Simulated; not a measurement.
**Nudged elastic band run: AlClFH5N2**

Input file:

```yaml
crystal:
  periodic: [false, false, false]
  atoms:
    - { symbol: Al, position_ang: [0.004699, 0.181441, -0.059307] }
    - { symbol: Cl, position_ang: [-0.15526, -0.276339, 2.106776] }
    - { symbol: "N", position_ang: [1.558842, 0.090585, -0.907723] }
    - { symbol: H, position_ang: [1.777076, -0.631004, -1.587535] }
    - { symbol: H, position_ang: [2.411226, 0.563729, -0.626202] }
    - { symbol: "N", position_ang: [-1.551886, -0.071221, -0.860102] }
    - { symbol: H, position_ang: [-2.386931, -0.411826, -0.395642] }
    - { symbol: H, position_ang: [-1.743685, 0.120273, -1.837609] }
    - { symbol: F, position_ang: [0.175269, 2.055067, 0.715572] }
    - { symbol: H, position_ang: [0.066448, 1.675096, 1.602572] }
basis:
  gaussian: { orbitals: def2-SVP }
hamiltonian:
  xc: b3lyp
  dispersion: d4
neb:
  order_check: false
  images: 5
  f_tol: 0.05
  max_iterations: 60
  final_atoms:
    - { symbol: Al, position_ang: [0.01601454, 0.6156851, -0.49249962] }
    - { symbol: Cl, position_ang: [0.00447227, 0.18203174, 2.69180912] }
    - { symbol: "N", position_ang: [1.59277597, -0.01351395, -0.96526656] }
    - { symbol: H, position_ang: [1.75513232, -0.83755956, -1.53359651] }
    - { symbol: H, position_ang: [2.47397559, 0.35241547, -0.62051391] }
    - { symbol: "N", position_ang: [-1.55065696, 0.01574315, -1.03339547] }
    - { symbol: H, position_ang: [-1.7115782, -0.84909337, -1.5383458] }
    - { symbol: H, position_ang: [-2.43664526, 0.45113546, -0.79881229] }
    - { symbol: F, position_ang: [0.0088968, 2.06081911, 0.39677339] }
    - { symbol: H, position_ang: [0.00341093, 1.31813786, 2.04464765] }
  initial_path:
    images:
      - { positions_ang: [[0.004699, 0.181441, -0.059307], [-0.15526, -0.276339, 2.106776], [1.558842, 0.090585, -0.907723], [1.777076, -0.631004, -1.587535], [2.411226, 0.563729, -0.626202], [-1.551886, -0.071221, -0.860102], [-2.386931, -0.411826, -0.395642], [-1.743685, 0.120273, -1.837609], [0.175269, 2.055067, 0.715572], [0.066448, 1.675096, 1.602572]] }
      - { positions_ang: [[0.00092243, 0.12225706, -0.03750065], [-0.11441638, -0.16631717, 2.26635021], [1.59440189, 0.04760587, -0.91727571], [1.89182826, -0.74317, -1.44691554], [2.31846035, 0.66497788, -0.82660795], [-1.587711, -0.04446649, -0.89704743], [-2.37160437, -0.53977871, -0.55164893], [-1.79254559, 0.352387, -1.76428184], [0.15133461, 2.00357651, 0.67645742], [0.06512781, 1.59872904, 1.64927042]] }
      - { positions_ang: [[-0.00285414, 0.06307313, -0.0156943], [-0.07357277, -0.05629534, 2.42592442], [1.62996178, 0.00462675, -0.92682841], [2.00658052, -0.855336, -1.30629608], [2.22569469, 0.76622676, -1.02701391], [-1.623536, -0.01771198, -0.93399286], [-2.35627774, -0.66773143, -0.70765586], [-1.84140617, 0.584501, -1.69095467], [0.12740021, 1.95208603, 0.63734284], [0.06380762, 1.52236208, 1.69596884]] }
      - { positions_ang: [[-0.00663071, 0.00388919, 0.00611205], [-0.03272915, 0.0537265, 2.58549862], [1.66552166, -0.03835238, -0.93638112], [2.12133278, -0.96750199, -1.16567662], [2.13292904, 0.86747564, -1.22741986], [-1.65936099, 0.00904253, -0.97093828], [-2.34095111, -0.79568414, -0.86366279], [-1.89026676, 0.816615, -1.61762751], [0.10346582, 1.90059554, 0.59822826], [0.06248743, 1.44599511, 1.74266726]] }
      - { positions_ang: [[0.00091771, 0.20782116, -0.16009184], [-0.02032868, 0.09649491, 2.62093546], [1.6412731, -0.0300729, -0.9460096], [1.99926596, -0.92418785, -1.28831658], [2.24661122, 0.69578892, -1.02511788], [-1.62312631, 0.01127607, -0.99175735], [-2.13116014, -0.81348722, -1.08855713], [-2.07239293, 0.69478849, -1.34468911], [0.07194281, 1.9540034, 0.53107664], [0.04279526, 1.40337603, 1.84332739]] }
      - { positions_ang: [[0.00846613, 0.41175313, -0.32629573], [-0.00792821, 0.13926333, 2.65637229], [1.61702453, -0.02179343, -0.95563808], [1.87719914, -0.88087371, -1.41095655], [2.3602934, 0.52410219, -0.8228159], [-1.58689164, 0.01350961, -1.01257641], [-1.92136917, -0.8312903, -1.31345146], [-2.25451909, 0.57296198, -1.0717507], [0.0404198, 2.00741125, 0.46392502], [0.0231031, 1.36075695, 1.94398752]] }
      - { positions_ang: [[0.01601454, 0.6156851, -0.49249962], [0.00447227, 0.18203174, 2.69180912], [1.59277597, -0.01351395, -0.96526656], [1.75513232, -0.83755956, -1.53359651], [2.47397559, 0.35241547, -0.62051391], [-1.55065696, 0.01574315, -1.03339547], [-1.7115782, -0.84909337, -1.5383458], [-2.43664526, 0.45113546, -0.79881229], [0.0088968, 2.06081911, 0.39677339], [0.00341093, 1.31813786, 2.04464765]] }
```

Run as:

```bash
$ dft run input.yaml --threads 2 --pin off --max-ram 3072MiB --backend cpu --events-out ev --progress --plain --runs-dir out
```

Output, in part (warnings, iteration lines, the closing report on the highest movable image, with atoms numbered from 0):

```
NEB end point (image 0): max|allowed force component| = 1.091e-2 eV/Å (the criterion of neb.relax_end_points is 1.000e-2)
NEB end point (image 6): max|allowed force component| = 2.303e-2 eV/Å (the criterion of neb.relax_end_points is 1.000e-2)
NEB iter   1: max|band force component| = 8.615e0 eV/Å  barrier→ = 1.8057 eV  barrier← = 1.8207 eV  Δτ_max = 0.2000 Å  (188 SCF iters)
NEB iter   2: max|band force component| = 1.508e0 eV/Å  barrier→ = 0.6648 eV  barrier← = 0.6798 eV  Δτ_max = 0.2000 Å  (140 SCF iters)
NEB iter   3: max|band force component| = 5.188e-1 eV/Å  barrier→ = 0.4023 eV  barrier← = 0.4174 eV  Δτ_max = 0.1404 Å  (141 SCF iters)
NEB iter   4: max|band force component| = 3.482e-1 eV/Å  barrier→ = 0.3434 eV  barrier← = 0.3584 eV  CI = image 3  Δτ_max = 0.1979 Å  (144 SCF iters)
NEB iter   5: max|band force component| = 4.473e-1 eV/Å  barrier→ = 0.3076 eV  barrier← = 0.3226 eV  CI = image 3  Δτ_max = 0.0997 Å  (141 SCF iters)
NEB iter   6: max|band force component| = 3.510e-1 eV/Å  barrier→ = 0.2898 eV  barrier← = 0.3048 eV  CI = image 3  Δτ_max = 0.1985 Å  (143 SCF iters)
NEB iter   7: max|band force component| = 3.925e-1 eV/Å  barrier→ = 0.2568 eV  barrier← = 0.2718 eV  CI = image 3  Δτ_max = 0.1980 Å  (142 SCF iters)
NEB iter   8: max|band force component| = 4.568e-1 eV/Å  barrier→ = 0.2267 eV  barrier← = 0.2417 eV  CI = image 3  Δτ_max = 0.1001 Å  (140 SCF iters)
NEB iter   9: max|band force component| = 4.617e-1 eV/Å  barrier→ = 0.2093 eV  barrier← = 0.2243 eV  CI = image 3  Δτ_max = 0.0998 Å  (141 SCF iters)
NEB iter  10: max|band force component| = 4.273e-1 eV/Å  barrier→ = 0.1899 eV  barrier← = 0.2049 eV  CI = image 3  Δτ_max = 0.0999 Å  (141 SCF iters)
NEB iter  11: max|band force component| = 3.519e-1 eV/Å  barrier→ = 0.1724 eV  barrier← = 0.1874 eV  CI = image 3  Δτ_max = 0.1903 Å  (142 SCF iters)
NEB iter  12: max|band force component| = 1.702e-1 eV/Å  barrier→ = 0.1588 eV  barrier← = 0.1739 eV  CI = image 3  Δτ_max = 0.1084 Å  (141 SCF iters)
NEB iter  13: max|band force component| = 1.813e-1 eV/Å  barrier→ = 0.1570 eV  barrier← = 0.1720 eV  CI = image 3  Δτ_max = 0.0544 Å  (133 SCF iters)
NEB iter  14: max|band force component| = 4.110e-2 eV/Å  barrier→ = 0.1563 eV  barrier← = 0.1713 eV  CI = image 3  Δτ_max = 0.0000 Å  (268 SCF iters)
Total energy: -24893.03595891 eV, -914.8021983840 hartree
Atom 0 at     0.010259     0.407253    -0.191275 Å, force    -0.008251    -0.039228    -0.002356 eV/Å
Atom 1 at     0.207772     0.309072     2.227032 Å, force     0.010374    -0.012363    -0.002869 eV/Å
Atom 2 at     1.574746    -0.156998    -0.787687 Å, force     0.008208    -0.002489    -0.038496 eV/Å
Atom 3 at     1.781970    -0.309423    -1.769274 Å, force    -0.002319     0.001356    -0.002113 eV/Å
Atom 4 at     2.411756    -0.288464    -0.231034 Å, force    -0.008419     0.002112     0.034299 eV/Å
Atom 5 at    -1.551325    -0.025453    -0.899592 Å, force     0.020748     0.032632     0.028330 eV/Å
Atom 6 at    -1.781565    -0.939646    -1.273620 Å, force    -0.003956     0.000635    -0.002630 eV/Å
Atom 7 at    -2.387460     0.545270    -0.828424 Å, force    -0.006098    -0.014172    -0.013035 eV/Å
Atom 8 at    -0.125799     2.129021     0.397903 Å, force    -0.006571     0.011663     0.014708 eV/Å
Atom 9 at     0.015443     1.625170     1.506770 Å, force    -0.003716     0.019854    -0.015837 eV/Å
Dipole moment:    -0.015831    -0.103830    -0.183239 e Å
```

It converged. A vibrational analysis at the climbing image gives one clearly imaginary mode, 456i cm⁻¹: a first-order saddle point. The orbitals stay closed-shell, which can raise the energy where a bond breaks towards radicals; this wasn't checked here.

Final band (atoms are numbered from 1 in the order of the input):

```
image  path coordinate (Å)  energy (eV)  Al1–Cl2 (Å)  F9–H10 (Å)  Cl2–H10 (Å)
    0                 0.00        0.000         2.22        0.97         2.03
    1                 0.91        0.040         2.20        0.96         2.08
    2                 1.82        0.052         2.21        0.97         2.08
    3                 2.74        0.156         2.43        1.23         1.51
    4                 3.25        0.040         2.77        1.67         1.33
    5                 3.76        0.000         3.07        1.78         1.31
    6                 4.28       -0.015         3.21        1.81         1.31
```

Run time: 3.1 min on 2 threads of Arm Neoverse V1, on a shared host, peak memory 0.24 GiB.
